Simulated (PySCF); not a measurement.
PySCF input for H₉N₃Si₂, SMILES N[SiH2]N[SiH2]N, B3LYP/def2-TZVP. Geometry: B3LYP-D3(BJ)/def2-SVP. Other conformers were not sampled.

```python
import numpy as np
from pyscf import gto, scf, dft, lo
from pyscf.data import radii
from pyscf.prop.polarizability import rks as pol

mol = gto.M(
    atom='''
    N    -0.02840120    0.95090795   -2.57030535
    Si   -0.08298670   -0.47412146   -1.58715020
    N     0.51980236   -0.09469294   -0.00000000
    Si   -0.08298671   -0.47412146    1.58715020
    N    -0.02840120    0.95090795    2.57030535
    H     0.11078094    0.86805882   -3.57235365
    H    -0.58474202    1.76926780   -2.34242063
    H    -1.42917527   -1.07743345   -1.34940384
    H     0.74537173   -1.45946396   -2.34645092
    H     1.39815733    0.42468183   -0.00000000
    H    -1.42917527   -1.07743346    1.34940384
    H     0.74537173   -1.45946395    2.34645091
    H    -0.58474201    1.76926781    2.34242063
    H     0.11078094    0.86805883    3.57235366
    ''',
    basis='def2-TZVP',
    charge=0,
    spin=0,
    symmetry=True,
    max_memory=1600,
    verbose=4,
)
mf = dft.RKS(mol, xc='b3lyp').density_fit(auxbasis='def2-universal-jkfit')
mf.grids.level = 3
mf.conv_tol = 1e-10
mf.max_cycle = 100
mf.kernel()
mf.analyze()

# [left out here: the lines that compute and print the populations, bond orders and multipoles]
```

Output:

```
PySCF version 2.14.0

[INPUT] verbose = 4
[INPUT] num. atoms = 14
[INPUT] num. electrons = 58
[INPUT] charge = 0
[INPUT] spin (= nelec alpha-beta = 2S) = 0
[INPUT] symmetry True subgroup None
[INPUT] Mole.unit = angstrom
[INPUT] Symbol           X                Y                Z      unit          X                Y                Z       unit  Magmom
[INPUT]  1 N     -0.028401200000   0.950907950000  -2.570305350000 AA   -0.053670489609   1.796955595172  -4.857173168004 Bohr   0.0
[INPUT]  2 Si    -0.082986700000  -0.474121460000  -1.587150200000 AA   -0.156822134981  -0.895959709179  -2.999279196549 Bohr   0.0
[INPUT]  3 N      0.519802360000  -0.094692940000   0.000000000000 AA    0.982284099303  -0.178943722530   0.000000000000 Bohr   0.0
[INPUT]  4 Si    -0.082986710000  -0.474121460000   1.587150200000 AA   -0.156822153879  -0.895959709179   2.999279196549 Bohr   0.0
[INPUT]  5 N     -0.028401200000   0.950907950000   2.570305350000 AA   -0.053670489609   1.796955595172   4.857173168004 Bohr   0.0
[INPUT]  6 H      0.110780940000   0.868058820000  -3.572353650000 AA    0.209345636422   1.640393429813  -6.750770018590 Bohr   0.0
[INPUT]  7 H     -0.584742020000   1.769267800000  -2.342420630000 AA   -1.105002271325   3.343431583012  -4.426533459231 Bohr   0.0
[INPUT]  8 H     -1.429175270000  -1.077433450000  -1.349403840000 AA   -2.700749844301  -2.036054137945  -2.550003689036 Bohr   0.0
[INPUT]  9 H      0.745371730000  -1.459463960000  -2.346450920000 AA    1.408548430693  -2.757987173073  -4.434149603534 Bohr   0.0
[INPUT] 10 H      1.398157330000   0.424681830000   0.000000000000 AA    2.642134432753   0.802532348779   0.000000000000 Bohr   0.0
[INPUT] 11 H     -1.429175270000  -1.077433460000   1.349403840000 AA   -2.700749844301  -2.036054156843   2.550003689036 Bohr   0.0
[INPUT] 12 H      0.745371730000  -1.459463950000   2.346450910000 AA    1.408548430693  -2.757987154176   4.434149584636 Bohr   0.0
[INPUT] 13 H     -0.584742010000   1.769267810000   2.342420630000 AA   -1.105002252428   3.343431601909   4.426533459231 Bohr   0.0
[INPUT] 14 H      0.110780940000   0.868058830000   3.572353660000 AA    0.209345636422   1.640393448710   6.750770037488 Bohr   0.0

nuclear repulsion = 298.889513023342
point group symmetry = Cs
symmetry origin: [2.60651879e-09 3.58396332e-09 4.59402631e-17]
symmetry axis x: [1.00000000e+00 1.16566127e-09 1.00442220e-09]
symmetry axis y: [ 1.16566127e-09 -1.00000000e+00  5.11510226e-10]
symmetry axis z: [ 1.00442221e-09 -5.11510448e-10 -1.00000000e+00]
num. orbitals of irrep A' = 118
num. orbitals of irrep A" = 103
number of shells = 95
number of NR pGTOs = 336
number of NR cGTOs = 221
basis = def2-TZVP
ecp = {}


******** <class 'pyscf.df.df_jk.DFSymAdaptedRKS'> ********
method = DFSymAdaptedRKS
initial guess = minao
damping factor = 0
level_shift factor = 0
DIIS = <class 'pyscf.scf.diis.CDIIS'>
diis_start_cycle = 1
diis_space = 8
diis_damp = 0
SCF conv_tol = 1e-10
SCF conv_tol_grad = None
SCF max_cycles = 100
direct_scf = False
XC library pyscf.dft.libxc version 7.1.2
    S. Lehtola, C. Steigemann, M. J. T. Oliveira, and M. A. L. Marques,  SoftwareX 7, 1–5 (2018)
XC functionals = b3lyp
    P. J. Stephens, F. J. Devlin, C. F. Chabalowski, and M. J. Frisch,  J. Phys. Chem. 98, 11623 (1994)
radial grids:
    Treutler-Ahlrichs [JCP 102, 346 (1995); DOI:10.1063/1.469408] (M4) radial grids

becke partition: Becke, JCP 88, 2547 (1988); DOI:10.1063/1.454033
pruning grids: <function nwchem_prune>
grids dens level: 3
symmetrized grids: True
atomic radii adjust function: <function treutler_atomic_radii_adjust>
small_rho_cutoff = 0
Freeze 0 electrons in irreps []
    58 free electrons in irreps A' A"
Set gradient conv threshold to 1e-05
Initial guess from minao.
tot grids = 168344
******** <class 'pyscf.df.df.DF'> ********
auxbasis = def2-universal-jkfit
init E= -749.002202688961
HOMO (A") = -0.312299197740998  LUMO (A') = -0.0277868685548342  gap/eV = 7.74197
cycle= 1 E= -748.789714088196  delta_E= 0.212  |g|= 0.782  |ddm|= 2.65
HOMO (A') = -0.158684045397833  LUMO (A') = 0.0403372067423364  gap/eV = 5.41564
cycle= 2 E= -748.60243898471  delta_E= 0.187  |g|=  1.2  |ddm|=  1.3
HOMO (A") = -0.260511384470657  LUMO (A') = 0.010317303656814  gap/eV = 7.36962
cycle= 3 E= -748.912747403286  delta_E= -0.31  |g|= 0.0743  |ddm|= 0.889
HOMO (A') = -0.256847441736837  LUMO (A') = 0.0138376541974036  gap/eV = 7.36572
cycle= 4 E= -748.913943446343  delta_E= -0.0012  |g|= 0.0344  |ddm|= 0.0774
HOMO (A") = -0.256894146766697  LUMO (A') = 0.0137243761640729  gap/eV = 7.36391
cycle= 5 E= -748.914152673229  delta_E= -0.000209  |g|= 0.0145  |ddm|= 0.0264
HOMO (A") = -0.257849023873742  LUMO (A') = 0.0135787868056137  gap/eV = 7.38593
cycle= 6 E= -748.914196312944  delta_E= -4.36e-05  |g|= 0.00134  |ddm|= 0.00931
HOMO (A") = -0.257890137762018  LUMO (A') = 0.0135528665012888  gap/eV = 7.38634
cycle= 7 E= -748.914196749991  delta_E= -4.37e-07  |g|= 0.000297  |ddm|= 0.0014
[...]
pop of  1 Si 4dyz         0.00256
pop of  1 Si 4dz^2        0.00214
pop of  1 Si 4dxz         0.00128
pop of  1 Si 4dx2-y2      0.00113
pop of  1 Si 4f-3         0.00057
pop of  1 Si 4f-2         0.00065
pop of  1 Si 4f-1         0.00075
pop of  1 Si 4f+0         0.00063
pop of  1 Si 4f+1         0.00049
pop of  1 Si 4f+2         0.00040
pop of  1 Si 4f+3         0.00018
pop of  2 N 1s            1.99992
pop of  2 N 2s            1.37129
pop of  2 N 3s            0.00174
pop of  2 N 4s            0.00250
pop of  2 N 5s            0.00023
pop of  2 N 2px           1.39988
pop of  2 N 2py           1.59104
pop of  2 N 2pz           1.41056
pop of  2 N 3px           0.00625
pop of  2 N 3py           0.01492
pop of  2 N 3pz           0.00097
pop of  2 N 4px           0.00054
pop of  2 N 4py           0.00043
pop of  2 N 4pz           0.00275
pop of  2 N 3dxy          0.00150
pop of  2 N 3dyz          0.00085
pop of  2 N 3dz^2         0.00166
pop of  2 N 3dxz          0.00035
pop of  2 N 3dx2-y2       0.00051
pop of  2 N 4dxy          0.00023
pop of  2 N 4dyz          0.00035
pop of  2 N 4dz^2         0.00042
pop of  2 N 4dxz          0.00014
pop of  2 N 4dx2-y2       0.00008
pop of  2 N 4f-3          0.00044
pop of  2 N 4f-2          0.00012
pop of  2 N 4f-1          0.00043
pop of  2 N 4f+0          0.00042
pop of  2 N 4f+1          0.00063
pop of  2 N 4f+2          0.00004
pop of  2 N 4f+3          0.00017
pop of  3 Si 1s           1.99999
pop of  3 Si 2s           1.99965
pop of  3 Si 3s           0.97279
pop of  3 Si 4s           0.00367
pop of  3 Si 5s           0.00031
pop of  3 Si 2px          1.99986
pop of  3 Si 2py          1.99986
pop of  3 Si 2pz          1.99986
pop of  3 Si 3px          0.81372
pop of  3 Si 3py          0.66028
pop of  3 Si 3pz          0.58704
pop of  3 Si 4px          0.01020
pop of  3 Si 4py          0.00956
pop of  3 Si 4pz          0.00672
pop of  3 Si 5px          0.00076
pop of  3 Si 5py          0.00135
pop of  3 Si 5pz          0.00180
pop of  3 Si 6px          0.00009
pop of  3 Si 6py          0.00015
pop of  3 Si 6pz          0.00020
pop of  3 Si 3dxy         0.01401
pop of  3 Si 3dyz         0.01560
pop of  3 Si 3dz^2        0.00745
pop of  3 Si 3dxz         0.01066
pop of  3 Si 3dx2-y2      0.00739
pop of  3 Si 4dxy         0.00184
pop of  3 Si 4dyz         0.00256
pop of  3 Si 4dz^2        0.00214
pop of  3 Si 4dxz         0.00128
pop of  3 Si 4dx2-y2      0.00113
pop of  3 Si 4f-3         0.00057
pop of  3 Si 4f-2         0.00065
pop of  3 Si 4f-1         0.00075
pop of  3 Si 4f+0         0.00063
pop of  3 Si 4f+1         0.00049
pop of  3 Si 4f+2         0.00040
pop of  3 Si 4f+3         0.00018
pop of  4 N 1s            1.99991
pop of  4 N 2s            1.34052
pop of  4 N 3s            0.00253
pop of  4 N 4s            0.00222
pop of  4 N 5s            0.00017
pop of  4 N 2px           1.68370
pop of  4 N 2py           1.37001
pop of  4 N 2pz           1.30320
pop of  4 N 3px           0.02353
pop of  4 N 3py           0.00525
pop of  4 N 3pz           0.00244
pop of  4 N 4px           0.00111
pop of  4 N 4py           0.00096
pop of  4 N 4pz           0.00073
pop of  4 N 3dxy          0.00179
pop of  4 N 3dyz          0.00121
pop of  4 N 3dz^2         0.00159
pop of  4 N 3dxz          0.00056
pop of  4 N 3dx2-y2       0.00143
pop of  4 N 4dxy          0.00014
pop of  4 N 4dyz          0.00019
pop of  4 N 4dz^2         0.00021
pop of  4 N 4dxz          0.00012
pop of  4 N 4dx2-y2       0.00026
pop of  4 N 4f-3          0.00026
pop of  4 N 4f-2          0.00012
pop of  4 N 4f-1          0.00019
pop of  4 N 4f+0          0.00069
pop of  4 N 4f+1          0.00017
pop of  4 N 4f+2          0.00029
pop of  4 N 4f+3          0.00044
pop of  5 H 1s            0.75378
pop of  5 H 2s            0.00492
pop of  5 H 3s            0.00387
pop of  5 H 2px           0.00136
pop of  5 H 2py           0.00036
pop of  5 H 2pz           0.00064
pop of  6 H 1s            0.75952
pop of  6 H 2s            0.00504
pop of  6 H 3s            0.00384
pop of  6 H 2px           0.00141
pop of  6 H 2py           0.00070
pop of  6 H 2pz           0.00020
pop of  7 H 1s            1.13963
pop of  7 H 2s            0.00287
pop of  7 H 3s            0.00176
pop of  7 H 2px           0.00394
pop of  7 H 2py           0.00072
pop of  7 H 2pz           0.00021
pop of  8 H 1s            1.13770
pop of  8 H 2s            0.00281
pop of  8 H 3s            0.00142
pop of  8 H 2px           0.00166
pop of  8 H 2py           0.00194
pop of  8 H 2pz           0.00114
pop of  9 H 1s            0.75212
pop of  9 H 2s            0.00474
pop of  9 H 3s            0.00369
pop of  9 H 2px           0.00075
pop of  9 H 2py           0.00115
pop of  9 H 2pz           0.00023
pop of  10 H 1s           1.13963
pop of  10 H 2s           0.00287
pop of  10 H 3s           0.00176
pop of  10 H 2px          0.00394
pop of  10 H 2py          0.00072
pop of  10 H 2pz          0.00021
pop of  11 H 1s           1.13770
pop of  11 H 2s           0.00281
pop of  11 H 3s           0.00142
pop of  11 H 2px          0.00166
pop of  11 H 2py          0.00194
pop of  11 H 2pz          0.00114
pop of  12 H 1s           0.75952
pop of  12 H 2s           0.00504
pop of  12 H 3s           0.00384
pop of  12 H 2px          0.00141
pop of  12 H 2py          0.00070
pop of  12 H 2pz          0.00020
pop of  13 H 1s           0.75378
pop of  13 H 2s           0.00492
pop of  13 H 3s           0.00387
pop of  13 H 2px          0.00136
pop of  13 H 2py          0.00036
pop of  13 H 2pz          0.00064
 [note: PySCF takes these on meta-Lowdin orbitals]
 ** Mulliken atomic charges  **
charge of    0N =     -0.74594
charge of    1Si =      0.86442
charge of    2N =     -0.81137
charge of    3Si =      0.86442
charge of    4N =     -0.74594
charge of    5H =      0.23507
charge of    6H =      0.22929
charge of    7H =     -0.14913
charge of    8H =     -0.14668
charge of    9H =      0.23731
charge of   10H =     -0.14913
charge of   11H =     -0.14668
charge of   12H =      0.22929
charge of   13H =      0.23507
Dipole moment(X, Y, Z, Debye): -0.44011,  1.91429,  0.00000
Mulliken charges [-0.6155  0.4771 -0.4925  0.4771 -0.6155  0.2235  0.2188 -0.0812 -0.0821
  0.2114 -0.0812 -0.0821  0.2188  0.2235] spin [0. 0. 0. 0. 0. 0. 0. 0. 0. 0. 0. 0. 0. 0.]
lowdin charges [-0.2813  0.092  -0.2007  0.092  -0.2813  0.1541  0.1506 -0.0513 -0.0532
  0.1789 -0.0513 -0.0532  0.1506  0.1541] spin [0. 0. 0. 0. 0. 0. 0. 0. 0. 0. 0. 0. 0. 0.]
meta_lowdin charges [-0.7459  0.8644 -0.8114  0.8644 -0.7459  0.2351  0.2293 -0.1491 -0.1467
  0.2373 -0.1491 -0.1467  0.2293  0.2351] spin [0. 0. 0. 0. 0. 0. 0. 0. 0. 0. 0. 0. 0. 0.]
IAO charges [-0.868   1.0447 -0.9568  1.0447 -0.868   0.2678  0.262  -0.1829 -0.1793
  0.2685 -0.1829 -0.1793  0.262   0.2678] spin [0. 0. 0. 0. 0. 0. 0. 0. 0. 0. 0. 0. 0. 0.]
bond order N1-Si2: Mayer 1.130, Wiberg (Lowdin) 1.541
bond order Si2-N3: Mayer 1.097, Wiberg (Lowdin) 1.409
bond order Si2-Si4: Mayer 0.051, Wiberg (Lowdin) 0.206
bond order N3-Si4: Mayer 1.097, Wiberg (Lowdin) 1.409
bond order Si4-N5: Mayer 1.130, Wiberg (Lowdin) 1.541
bond order N1-H6: Mayer 0.924, Wiberg (Lowdin) 0.959
bond order N1-H7: Mayer 0.924, Wiberg (Lowdin) 0.962
bond order Si2-H8: Mayer 0.934, Wiberg (Lowdin) 0.922
bond order Si2-H9: Mayer 0.938, Wiberg (Lowdin) 0.926
bond order N3-H10: Mayer 0.895, Wiberg (Lowdin) 0.875
bond order Si4-H11: Mayer 0.934, Wiberg (Lowdin) 0.922
bond order Si4-H12: Mayer 0.938, Wiberg (Lowdin) 0.926
bond order N5-H13: Mayer 0.924, Wiberg (Lowdin) 0.962
bond order N5-H14: Mayer 0.924, Wiberg (Lowdin) 0.959
dipole / D [-0.4401  1.9143  0.    ] traceless quadrupole (Buckingham) / D A [[-5.6143 -3.8945 -0.    ]
 [-3.8945 -2.5043  0.    ]
 [-0.      0.      8.1186]]
ESP charges [-1.0051  0.615  -0.5478  0.615  -1.0051  0.3807  0.3897 -0.1274 -0.1333
  0.3084 -0.1274 -0.1333  0.3897  0.3807]
Isotropic polarizability 73.9048831505
Polarizability anisotropy 21.5027880814
```

Self-consistency was reached.

Cost: about 90 core-seconds (a rough figure).
